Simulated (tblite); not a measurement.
Start geometry of `Cn1cpc(Cl)n1` from a force field or distance geometry (Å):
```
atom  x, y, z in Å
C1    -1.5524   -0.6179   -0.1882
N2    -0.2067   -0.0177   -0.0962
C3    -0.0482    1.2860    0.1001
P4     1.7857    1.5982    0.1549
C5     2.0496   -0.2254   -0.0761
Cl6    3.5517   -1.1234   -0.1898
N7     0.8585   -0.7364   -0.1748
H8    -1.8169   -0.9316    0.8241
H9    -1.5518   -1.4185   -0.9553
H10   -2.2222    0.1667   -0.5707
H11   -0.8420    2.0226    0.1859
```

What comes out of this run: tblite 0.8.0, GFN2-xTB geometry optimisation, gas phase?

```
atom  x, y, z in Å
C1    -1.528   -0.588   -0.195
N2    -0.207   -0.027   -0.113
C3     0.079    1.269    0.089
P4     1.774    1.579    0.172
C5     1.942   -0.165   -0.081
Cl6    3.428   -0.990   -0.169
N7     0.827   -0.841   -0.208
H8    -1.847   -0.957    0.782
H9    -1.507   -1.423   -0.894
H10   -2.230    0.168   -0.542
H11   -0.725    1.976    0.174
```

The energy falls by 0.841 eV over 17 L-BFGS steps, the largest force on an atom goes from 3.70 to 0.008 eV/Å, and the atoms move by 0.099 Å rms after alignment. The bond that changes most is C3–P4 (ends: aromatic CH next to a ring nitrogen; phosphorus bonded to 2 C), which shortens by 0.137 Å. Bonds longer at the end by more than 0.005 Å: 3 of 11; shorter: 7. Among the angles that change most is N2–N7–C5, from 122.3° to 109.9°. Rotational constants go from 3327, 1275, 927.8 to 3423, 1391, 995.4 MHz. The orientation of the end geometry is arbitrary; only internal coordinates are fixed.

Hardware: one thread of an Arm Neoverse V1, shared host with 32 logical CPUs at a one-minute load of 24. Cost: 0.11 s of wall time.

GFN2-xTB frequencies show an imaginary mode (27i cm⁻¹), so the point is no minimum at that level.

These are computed values.
